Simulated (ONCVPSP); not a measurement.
**Configuration tests for At (Z = 85) (ONCV)**

* Element: At
* Generator: ONCVPSP 4.0.1
* Type: optimised norm-conserving Vanderbilt (ONCV)
* Functional: Wu-Cohen
* Relativity: fully relativistic
* Frozen core: [Xe] 4f14
* Valence charge: 17
* Reference configuration: 5d10 6s2 6p5
* Partial waves: 6s: rc 1.65 bohr, ncon 5, nbas 10, qcut 3.2 1/bohr, 2 projectors, debl 2.2 Ha; 6p: rc 2.40 bohr, ncon 4, nbas 9, qcut 3.7 1/bohr, 2 projectors, debl 3.9 Ha; 5d: rc 1.65 bohr, ncon 4, nbas 8, qcut 10 1/bohr, 2 projectors, debl 1.8 Ha
* Local potential: polynomial inside 1.25 bohr (lpopt 5, dvloc0 2 Ha)
* Core correction: none

Open shells are filled in proportion to 2j + 1.

Energies are relative to the spin-unpolarised reference configuration 5d10 6s2 6p5; without spin polarisation the order of configurations can differ from experiment.

```
valence configuration  charge  ΔE all-electron (eV)  error AE − PS (meV)
         5d10 6s2 6p3      +2                29.745                 +1.0
         5d10 6s2 6p2      +3                57.734                 -4.2
```

Question: What are ΔE and the potential's error for 5d10 6s2 6p4?

Answer: ΔE = 10.739 eV all-electron; the error (AE − PS) is +0.6 meV.

Question: What are ΔE and the potential's error for 5d10 6s2 6p1?

Answer: ΔE = 95.263 eV all-electron; the error (AE − PS) is -26 meV.

Levels in the configuration 5d10 6s2 6p1:

```json
{"level": "5d j=5/2", "all-electron (eV)": "-79.610", "pseudo (eV)": "-79.436"}
{"level": "5d j=3/2", "all-electron (eV)": "-83.608", "pseudo (eV)": "-83.416"}
{"level": "6s j=1/2", "all-electron (eV)": "-57.961", "pseudo (eV)": "-57.954"}
{"level": "6p j=3/2", "all-electron (eV)": "-40.874", "pseudo (eV)": "-40.904"}
{"level": "6p j=1/2", "all-electron (eV)": "-45.603", "pseudo (eV)": "-45.650"}
```

Note: ghosts flagged at negative energy: s at -56.9 eV; GHOST(+) flagged for p3/2 at 40.9 eV, p1/2 at 66.6 eV. A true bound ghost makes a file unfit for plane-wave use.

The ONCVPSP run behind this took 8.9 s on one thread (processor not recorded).
